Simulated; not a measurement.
Problem. Cm3+, 93 electrons, occupied as [Rn] 5f6 7f1 (not the ground configuration). All-electron calculation, Dirac Kohn-Sham, BLYP, spin-unpolarised, spherical densities, point nucleus; open shells fill j = l - 1/2 first. Program: a radial shooting solver on a logarithmic mesh with Libxc functionals. Some entries of the table are withheld. Estimate them.

orbital,occ.,eigenvalue (eV),<r> (bohr),<1/r> (bohr^-1)
1s1/2,2,-128688.5,0.01278,133.4
2s1/2,2,-24460.05,0.05281,34.02
2p1/2,2,(1),0.04253,(2)
2p3/2,4,(3),0.05333,(4)
3s1/2,2,-6287.147,(5),12.30
3p1/2,2,-5902.421,0.1292,12.18
3p3/2,4,-4796.582,0.1486,9.546
3d3/2,4,-4201.394,0.1278,(6)
3d5/2,6,-3982.903,0.1334,(7)
4s1/2,2,-1670.373,0.2984,5.272
4p1/2,2,(8),0.2961,5.153
4p3/2,4,(9),0.3337,4.251
4d3/2,4,-926.2870,0.3287,4.075
4d5/2,6,-873.0004,0.3397,3.898
4f5/2,6,-511.6635,0.3250,3.647
4f7/2,8,-497.2758,0.3303,3.580
5s1/2,2,-408.1419,0.6132,2.371
5p1/2,2,-338.0182,0.6347,2.256
5p3/2,4,-264.4877,0.7142,1.917
5d3/2,4,-162.3879,0.7879,1.699
5d5/2,6,-151.3846,0.8151,1.630
6s1/2,2,-89.6853,1.326,1.014
6p1/2,2,-68.3519,1.460,0.9096
6p3/2,4,-55.3582,1.672,0.7731
5f5/2,6,-41.7278,(10),1.149
5f7/2,0,-40.2133,(11),1.122
7f5/2,1,-7.8953,7.665,0.1739
7f7/2,0,-7.8504,7.681,0.1745

Solution. 
(1) 2p1/2 eigenvalue (eV): -23609.67
(2) 2p1/2 <1/r> (bohr^-1): 33.86
(3) 2p3/2 eigenvalue (eV): -18863.98
(4) 2p3/2 <1/r> (bohr^-1): 23.94
(5) 3s1/2 <r> (bohr): 0.1378
(6) 3d3/2 <1/r> (bohr^-1): 9.451
(7) 3d5/2 <1/r> (bohr^-1): 8.946
(8) 4p1/2 eigenvalue (eV): -1495.251
(9) 4p3/2 eigenvalue (eV): -1200.704
(10) 5f5/2 <r> (bohr): 1.144
(11) 5f7/2 <r> (bohr): 1.171

Run time: the run behind this took 0.38 s of wall time on one thread (processor not recorded).
